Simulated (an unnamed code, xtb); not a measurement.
Relaxing a trial structure of C2BSe

The starting geometry of this gas-phase doublet has its atoms placed at random.

```yaml
atoms:
  - { symbol: C, position_ang: [1.1981, 0.5413, -0.0501] }
  - { symbol: C, position_ang: [-1.0839, 0.3040, -0.3251] }
  - { symbol: B, position_ang: [-0.0082, -0.8811, -0.3164] }
  - { symbol: Se, position_ang: [-1.2499, 0.2140, 1.3794] }
```

Task: Guess where an optimisation with r2SCAN-D4/def2-SVP ends from this start.

Result: It ends as a structure given below by its coordinates. Distances that change by over a tenth: C2–Se4 (1.71 → 2.00 Å). Contacts that close: C1–B3 (1.88 → 1.48 Å), C1–Se4 (2.85 → 2.00 Å), B3–Se4 (2.37 → 2.05 Å).

The energy falls by 2.74 eV over 13 steps:

```json
{"step": "1", "E − E(last) (eV)": "2.736"}
{"step": "2", "E − E(last) (eV)": "1.139"}
{"step": "4", "E − E(last) (eV)": "0.240"}
{"step": "5", "E − E(last) (eV)": "0.115"}
{"step": "6", "E − E(last) (eV)": "0.067"}
{"step": "8", "E − E(last) (eV)": "0.012"}
{"step": "9", "E − E(last) (eV)": "0.005"}
{"step": "10", "E − E(last) (eV)": "0.003"}
{"step": "12", "E − E(last) (eV)": "0.000"}
{"step": "13", "E − E(last) (eV)": "0.000"}
```

Final geometry (Å):

```xyz
4

C     1.0182    0.2908    0.3877
C    -1.4070   -0.0455   -0.5653
B     0.0143   -0.4439   -0.4203
Se   -0.7695    0.3768    1.2856
```

From the same start GFN2-xTB ends elsewhere, differing in C1–C2 (1.72 against 2.63 Å here), B3–Se4 (2.64 against 2.05 Å here).

From so rough a start the end depends on the optimiser's path, so another program may land elsewhere. No frequencies were run, so the end isn't proven a minimum. Open shells are spin-unrestricted. Run with the unnamed code, 2.8 min on 1 thread of Arm Neoverse V1 (shared host).
